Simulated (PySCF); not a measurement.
PySCF input:

```python
from pyscf import gto, scf, dft

mol = gto.M(
    atom='''
    S    -0.05714061   -0.00577212   -0.46752045
    O    -0.03762095   -0.03658929    1.03750798
    H     1.21521742    0.38506813   -0.81973662
    ''',
    basis='def2-tzvpd',
    charge=0,
    spin=1,
    verbose=4,
)

mf = dft.UKS(mol, xc='bp86').density_fit(auxbasis='def2-universal-jkfit')
mf.grids.level = 3
mf.conv_tol = 1e-9
mf.max_cycle = 100
mf.max_memory = 1500
mf.kernel()
if not mf.converged:
    mf = mf.newton()
    mf.kernel(mf.make_rdm1())
for _ in range(2):
    mo, _, stable, _ = mf.stability(return_status=True)
    if stable:
        break
    mf.kernel(mf.make_rdm1(mo, mf.mo_occ))
mf.analyze()
```

Task: Which total energy does the run end on?

Result: -474.06243 Eh (BP86/def2-TZVPD).

It need not be the lowest isomer of its formula.
